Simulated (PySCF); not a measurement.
## A survey of 29Si NMR shifts

Computed data (PySCF 2.14): GFN2-xTB structure, GIAO PBE0/pcSseg-1 shieldings. Relativity neglected, single conformer, averaged over atoms made equivalent by symmetry, fast rotation or ring inversion, in vacuum.

Shieldings were converted by a linear fit to measured shifts: 29Si: δ = 279.94 − 0.822σ (rms 8.9 ppm, 72 shifts, 25.8 ppm with the 6 outliers that the fit left out vs TMS, solution or neat liquid). A few per cent of atoms miss by over 2 rms, more outside the fitted compound classes.

Question: Give the 29Si shifts of `C=C(C)[Si@@H](C=O)[C@@H](C)F`, `C[SiH2]C[C@@H]([SiH3])CF`.

Answer: 
```json
{"compound": "C=C(C)[Si@@H](C=O)[C@@H](C)F", "environment": "silicon bonded to 3 C, H", "δ (ppm)": "-49.6"}
{"compound": "[CH3:1][SiH2:2][CH2:3][C@@H:4]([SiH3:5])[CH2:6][F:7]", "environment": "Si2: silicon bonded to 2 C, 2 H", "δ (ppm)": "-44.7"}
{"compound": "[CH3:1][SiH2:2][CH2:3][C@@H:4]([SiH3:5])[CH2:6][F:7]", "environment": "Si5: silicon bonded to C, 3 H", "δ (ppm)": "-63.5"}
```

Question: Match the shifts -53.0, -62.8, -82.9 ppm to `F[C@@H]1COC[C@]12C[C@H]2[SiH3]`, `C/C=C1\[SiH2][C@@H](OC)[C@H]1F`, `C[Si@@H]1C[C@@]12COC[C@@H]2F`.

Answer: -53.0: C/C=C1\[SiH2][C@@H](OC)[C@H]1F (silicon bonded to 2 C, 2 H, in a 4-membered ring); -62.8: F[C@@H]1COC[C@]12C[C@H]2[SiH3] (silicon bonded to C, 3 H); -82.9: C[Si@@H]1C[C@@]12COC[C@@H]2F (silicon bonded to 3 C, H, in a 3-membered ring).

Cost: 5 timed runs behind this (PBE0/pcSseg-1 NMR shielding; inputs of 20 atoms) took 48 to 81 s of wall time each (median 61 s), on one thread of Arm Neoverse N1 or Arm Neoverse V1. The hosts were shared with other jobs.
